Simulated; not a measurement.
All-electron atom: Ac+ in [Rn] 7s2 (the NIST ground configuration).

Calculated with a radial shooting solver on a logarithmic mesh with Libxc functionals: scalar-relativistic Kohn-Sham, LDA (Slater exchange, VWN5 correlation), spin-unpolarised, spherical densities, point nucleus.

Energy parts (hartree):
total: -25690.6547
kinetic: 29843.1064
electron-nucleus: -64713.8059
Hartree: 9611.6900
exchange-correlation: -431.6452

Orbitals (lengths in bohr, moments of r in powers of bohr; <r^-3> diverges for s and p1/2; r(max) is where P^2 peaks; r(90%) holds 90 % of the orbital's charge):
| orbital | occ. | eigenvalue (hartree) | <r^-3> | r(90%) | <r> | r(max) |
|---|---|---|---|---|---|---|
| 1s | 2 | -3934.060 | - | 0.0264 | 0.01432 | 0.008610 |
| 2s | 2 | -726.5194 | - | 0.0939 | 0.06019 | 0.05079 |
| 2p | 6 | -610.0870 | 41300 | 0.0910 | 0.05564 | 0.04304 |
| 3s | 2 | -181.3566 | - | 0.228 | 0.1553 | 0.1435 |
| 3p | 6 | -148.7701 | 9888 | 0.238 | 0.1588 | 0.1455 |
| 3d | 10 | -119.0818 | 1131 | 0.223 | 0.1443 | 0.1187 |
| 4s | 2 | -45.22910 | - | 0.483 | 0.3378 | 0.3203 |
| 4p | 6 | -34.57398 | 2553 | 0.524 | 0.3628 | 0.3410 |
| 4d | 10 | -23.38052 | 263.9 | 0.559 | 0.3775 | 0.3447 |
| 4f | 14 | -11.32907 | 57.71 | 0.590 | 0.3788 | 0.3016 |
| 5s | 2 | -9.92538 | - | 1.01 | 0.7135 | 0.6732 |
| 5p | 6 | -6.69983 | 575.7 | 1.15 | 0.8045 | 0.7482 |
| 5d | 10 | -3.21114 | 46.78 | 1.40 | 0.9610 | 0.8573 |
| 6s | 2 | -1.76189 | - | 2.26 | 1.592 | 1.458 |
| 6p | 6 | -0.99955 | 91.59 | 2.82 | 1.956 | 1.742 |
| 7s | 2 | -0.34807 | - | 5.57 | 3.904 | 3.518 |

The highest occupied level is 7s at -9.472 eV. Summed over all electrons, <r^2> = 87.12 bohr^2, which gives a Langevin (diamagnetic) susceptibility term of -69 x 10^-6 cm^3/mol.

Cost: the run behind this took 0.18 s on one thread (processor not recorded).
